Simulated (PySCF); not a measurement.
# Finite-field polarisability of Cl²⁺ (chlorine, charge +2)

[Ne] 3s2 3p3, high-spin 4S determinant. Computed with PySCF 2.14 in aug-cc-pCVTZ-DK with one added diffuse shell each of s, p, d, f type (9s8p6d4f, 91 functions), with scalar relativity by spin-free X2C-1e. Frozen: [Ne]. Energy changes in a uniform field (μhartree):

| axis | F (au) | HF | MP2 | CCSD | CCSD(T) |
| --- | --- | --- | --- | --- | --- |
| x | 0.0058 | -99.833 | -96.285 | -95.953 | -95.840 |
| x | 0.0116 | -399.366 | -385.183 | -383.860 | -383.410 |

Task: Derive α along x at CCSD(T) from the two fields.

Result: With ΔE = −αF²/2 − γF⁴/24, α = −(16 ΔE(F) − ΔE(2F))/(6F²) = 5.698 bohr³.

Task: And the mean polarisability at each level?

Result: HF 5.935, MP2 5.724, CCSD 5.704, CCSD(T) 5.698 bohr³.

The same two fields give the second hyperpolarisability, to two digits from the fit; its basis error is larger: HF 61, MP2 73, CCSD 83, CCSD(T) 85 au.
